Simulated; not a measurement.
Reaction (formal exchange of groups at the Al–C bond): `[CH3][AlH][CH2]CCl` + SiH₄ → `[SiH3][AlH][CH2]CCl` + CH₄

Program: an electronic-structure code. Geometries: PBE0-D4/def2-TZVP. ΔE: electronic, gas phase. CCSD(T)/CBS adds triple-zeta CCSD(T) − MP2 to the extrapolated MP2 energy (def2 sets, frozen cores). This one scheme is used for every species. Functionals use def2-TZVPP. One conformer a species, not always the lowest.

```
             level  ΔE (kJ/mol)
            PBE-D4        -21.5
           ωB97X-V         -9.7
            B2PLYP         -6.5
SCS-MP2/def2-QZVPP         -2.8
```

Task: What does CCSD(T)/CBS give? (An estimate is asked.)

Result: the program gave: -9.8 kJ/mol. The listed levels differ from it by -11.7, 0.1, 3.3, 7.0 kJ/mol.

Largest T1 diagnostic among the species: 0.011.

CCSD(T)/CBS has its own doubt, a few kJ/mol and more with outer-core shells, so smaller differences from it don't rank the levels.

Wall times of runs on species here: CCSD(T)/def2-TZVPP single point (4 runs), 0.55 s to 4.8 min each. They ran on 2 to 4 threads of Arm Neoverse V1 (where recorded). Some shared hosts; development build.
